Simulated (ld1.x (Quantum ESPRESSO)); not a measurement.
**Pseudopotential generation for phosphorus: ultrasoft, PBE, non-relativistic.**

- Element: phosphorus (P)
- Generator: ld1.x (Quantum ESPRESSO) 7.5
- Type: ultrasoft
- Functional: PBE
- Relativity: non-relativistic
- Frozen core: [Ne]
- Valence charge: 5
- Reference configuration: 3s2 3p2 (charge +1)
- Partial waves: 3s (bound): rcut 1.15, rcutus 1.45 bohr; 3s channel at -0.85 Ry: rcut 1.15, rcutus 1.45 bohr; 3p (bound): rcut 1.20, rcutus 1.45 bohr; 3p channel at 4.61 Ry: rcut 1.20, rcutus 1.45 bohr; 3d channel at 0.45 Ry: rcut 1.25, rcutus 1.50 bohr; 3d channel at 0.9 Ry: rcut 1.25, rcutus 1.50 bohr
- Local potential: all-electron potential smoothed inside 1.40 bohr (lloc = -1)
- Core correction: a·sin(br)/r model core inside 1.20 bohr
- Augmentation charge: PSQ, inside the norm-conserving radii

All-electron outer shells of the reference configuration (PBE, non-relativistic, ld1.x):

| shell | level (eV) | outermost node (bohr) | outermost maximum (bohr) |
| --- | --- | --- | --- |
| 3s | -23.21 | 0.66 | 1.56 |
| 3p | -14.23 | 0.64 | 1.76 |

Estimate the cutoffs (Ry, on a coarse ladder) from which the occupation-weighted sum of valence levels, in a spherical-Bessel basis at the reference potential, stays within 10 and 1 mRy of its value at 400 Ry.

18 Ry and 30 Ry.

Does the potential have ghost states?

No extra level below or beside the all-electron valence levels (s, p, d, f tested).

Is the overlap operator S = 1 + Σ q|β⟩⟨β| positive definite (Bessel basis up to 400 Ry)?

Yes: its lowest eigenvalue is 0.49 (s channel).

Tests: 3s2 3p3; 3s2 3p1; 3s2 3p0; 3s1 3p3; 3s0 3p5; 3s2 3p2.5; 3s1 3p4. Which has the largest error in its energy relative to the reference configuration, and how large is it?

3s0 3p5, with +4.8 meV (all-electron minus pseudo) on +7.28 eV.

Cost: the run behind this needed 0.81 s of wall time on one thread (processor not recorded).
